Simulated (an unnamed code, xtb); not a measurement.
CHF2OSi+: which of two structures lies lower

Structure a: a singlet given by its coordinates. Structure b: a singlet given by its coordinates. Both are isolated ions in the gas phase, relaxed with PBE0-D3(BJ)/def2-SVP.

a (Å):

```yaml
atoms:
  - { symbol: C, position_ang: [-0.2430, 0.3468, 0.0552] }
  - { symbol: F, position_ang: [0.4819, -0.3624, 0.8226] }
  - { symbol: F, position_ang: [0.0635, -1.3260, -3.0294] }
  - { symbol: O, position_ang: [-0.7541, -0.1229, -0.9429] }
  - { symbol: Si, position_ang: [-1.1987, -1.6304, -2.1051] }
  - { symbol: H, position_ang: [-0.3689, 1.3997, 0.3622] }
```

Close contacts (Å): C1–F2 1.27, C1–O4 1.22, F3–Si5 1.59, O4–Si5 1.95, C1–H6 1.10.

b (Å):

```xyz
6

C    -2.3769    0.0219    0.0154
F    -0.8079   -2.1363    0.6093
F    -0.4450   -0.8767   -1.6971
O    -3.4070    0.4346    0.0787
Si   -0.4951   -0.7790   -0.1259
H     0.3980    0.1698    0.5328
```

Close contacts (Å): C1–O4 1.11, C1–Si5 2.05, F2–Si5 1.58, F3–Si5 1.58, Si5–H6 1.46.

Problem. Estimate E(b) − E(a) at the level CCSD(T)/def2-SVP + ΔMP2/def2-TZVPP.

Solution. Calculated at CCSD(T)/def2-SVP + ΔMP2/def2-TZVPP: E(b) − E(a) = −38.3 kcal/mol, so structure b lies lower.

How the difference moves with the method:

```tsv
level	geometry	E(b) − E(a) (kcal/mol)	departure from the last row (kcal/mol)	job, with rough time for the two
GFN2-xTB	GFN2-xTB	−14.0	+24.3	optimisation
HF/STO-3G	GFN2-xTB	+6.8	+45.1	single point, 0.32 s
r2SCAN-D4/def2-SVP	GFN2-xTB	−24.9	+13.4	single point, 3.9 s
PBE0-D3(BJ)/def2-SVP	PBE0-D3(BJ)/def2-SVP	−19.8	+18.6	optimisation, 57 s
HF/def2-SVP	PBE0-D3(BJ)/def2-SVP	−28.0	+10.4	part of the CCSD(T) run
MP2/def2-SVP	PBE0-D3(BJ)/def2-SVP	−36.3	+2.0	part of the CCSD(T) run
CCSD(T)/def2-SVP	PBE0-D3(BJ)/def2-SVP	−30.1	+8.3	single point
CCSD(T)/def2-SVP + ΔMP2/def2-TZVPP	PBE0-D3(BJ)/def2-SVP	−38.3		single point, 17 s
```

HF/STO-3G puts the two in the other order. The largest departure from CCSD(T)/def2-SVP + ΔMP2/def2-TZVPP is that of HF/STO-3G, 45.1 kcal/mol. The last row adds to CCSD(T) the change of the MP2 difference between the two basis sets, here −8.3 kcal/mol, a large step that makes the value less sure.

With harmonic frequencies from PBE0-D3(BJ)/def2-SVP (ideal gas, rigid rotor, one conformer each, 298.15 K, 1 atm): on the last row, ΔE + ΔZPE = −40.0 kcal/mol. A mode under 50 cm⁻¹ makes harmonic enthalpies and free energies unreliable, so none is given.

The correlated steps freeze 9 core orbitals. Codes used: unnamed code, xtb 6.7.1; the last row on 1 thread of Arm Neoverse V1 on a shared host.

Wall times with 6 atoms in the input: unnamed code (12 runs), 0.16 to 59 s each. They ran on one thread of Arm Neoverse V1. Each time covers all that its run computed. The machines were shared, so the times are rough. The unnamed code was a development build.
